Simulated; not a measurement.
Program: an electronic-structure code. Geometries: PBE0-D4/def2-TZVP. ΔE: electronic, gas phase. CBS: MP2 limit from def2 TZ/QZ plus the TZ coupled-cluster correction, frozen cores. DFT in def2-TZVPP. HSE06 is defined as in plane-wave codes. One conformer a species, not always the lowest.

Consider the formal exchange of groups at a B–C bond: `C=C(F)BS` + CH₃NH₂ → `NBS` + `C=C(C)F`.

| level | ΔE (kJ/mol) |
| --- | --- |
| BLYP-D4 | -147.3 |
| HSE06-D4 | -154.7 |
| BHLYP-D4 | -156.9 |
| CAM-B3LYP-D4 | -158.7 |
| PBE0 | -155.7 |
| CAM-B3LYP | -159.6 |
| HF/def2-SVP | -161.4 |
| CCSD/CBS(def2) | -156.0 |

Task: What does CCSD(T)/CBS give? (An estimate is asked.)

Result: Computed: -154.3 kJ/mol. The listed levels differ from it by 7.0, -0.4, -2.6, -4.4, -1.4, -5.3, -7.1, -1.7 kJ/mol.

Largest T1 diagnostic among the species: 0.014.

At CCSD(T), def2-SVP lies −3.3 kJ/mol from the extrapolated value and def2-TZVPP +0.8 kJ/mol. Leaving LDA and LC-ωPBE aside and taking each functional with its dispersion term where it has one, the values, not all of them listed here, spread over 13.8 kJ/mol, from r2SCAN0-D4 to revPBE-D4. LDA lies −11.2 kJ/mol from PBE without D4.

CCSD(T)/CBS has its own doubt, a few kJ/mol and more with outer-core shells, so smaller differences from it don't rank the levels.

Wall times of runs on species here (7 to 9 atoms): BLYP-D4/def2-TZVPP single point (4 runs), 0.9 to 3.2 s each; PBE0-D4/def2-TZVP vibrational analysis (4 runs), 25 s to 2.9 min each. They ran on 2 to 4 threads of Arm Neoverse V1 (where recorded). Some hosts were shared, and the program was a development build.
